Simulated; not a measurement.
Reactions of CH8O3Si2, SMILES `CO[SiH](O)[SiH2]O`.

Computed with an electronic-structure code on PBE0-D4/def2-TZVP structures; ΔE is electronic, products minus reactants. CCSD(T)/CBS is the MP2 limit (def2-TZVPP, def2-QZVPP) plus CCSD(T) − MP2 in def2-TZVPP, frozen cores. This one scheme is used for every species, atoms too. Functionals use def2-TZVPP. No spin–orbit coupling; open shells (•) take unrestricted orbitals. Spin–orbit coupling would lower the free atoms: a little for C, O, Si. For Br outer-core shells are correlated without core-valence functions, so the limit isn't a true one: a few kJ/mol of doubt a bond, and 10 to 20 or more in all where bonds break to atoms. Scalar relativity is left out up to krypton. Each species was taken in one conformer, which may not be the lowest.

```
                                              reaction  MP2/CBS(def2) (kcal/mol)  PBE0-D4 (kcal/mol)  B2PLYP (kcal/mol)
`CO[SiH](O)[SiH2]O` + CH₄ → `C[SiH](O)[SiH2]O` + CH₃OH                      26.1                23.7               26.6
             `CO[SiH](O)[SiH2]O` → `O[SiH2]C[SiH](O)O`                     -39.0               -33.7              -34.1
        `CO[SiH](O)[SiH2]O` → C• + 8 H• + 3 O• + 2 Si•                    1257.0              1218.0             1215.4
 `CO[SiH](O)[SiH2]O` + H₂O → `CO[SiH](O)O` + `O[SiH3]`                     -34.6               -29.8              -35.2
`CO[SiH](O)[SiH2]O` + H₂S → `O[SiH2][SiH](O)S` + CH₃OH                       6.9                 5.2                8.5
   `CO[SiH](O)[SiH2]O` + H₂ → `CO[SiH](O)[SiH3]` + H₂O                      13.8                10.9               12.6
`CO[SiH](O)[SiH2]O` + H–F → `O[SiH2][SiH](O)F` + CH₃OH                      -9.7               -10.6              -11.8
          `CO[SiH](O)[SiH2]O` → `O[SiH2]O` + `CO[SiH]`                      39.4                41.1               34.4
        `CO[SiH](O)[SiH2]O` → `O[SiH2][SiH2]O` + `C=O`                      53.3                52.1               48.3
`CO[SiH](O)[SiH2]O` + HBr → `CO[SiH](O)Br` + `O[SiH3]`                     -34.5               -29.0              -31.6
```

**Question.** Give the CCSD(T)/CBS values in the same order. (Best estimate.)

**Answer.** The program gave: 25.6, -35.9, 1236.1, -33.2, 7.8, 12.2, -10.3, 37.1, 50.9, -31.6 kcal/mol.

Largest T1 diagnostic: 0.015, for `CO[SiH]`.

Wall-clock times of runs on species here (2 to 14 atoms): PBE0-D4/def2-TZVPP single point (20 runs), 0.05 to 5.5 s each on 2 to 4 threads, plus one NVIDIA H100 GPU for 2 of the runs; CCSD(T)/def2-TZVPP single point (20 runs), 0.1 s to 5.9 min each on 2 to 4 threads, plus one NVIDIA H100 GPU for 3 of the runs; PBE0-D4/def2-TZVP relaxation (20 runs), 0.15 s to 1.7 min each on 2 to 4 threads, plus one NVIDIA H100 GPU for 3 of the runs; PBE0-D4/def2-TZVP vibrational analysis (15 runs), 0.15 s to 4.1 min each on 2 to 4 threads. They ran on various AMD EPYC and Arm Neoverse processors (where recorded). Some hosts and some GPUs were shared with other jobs. The program was a development build.
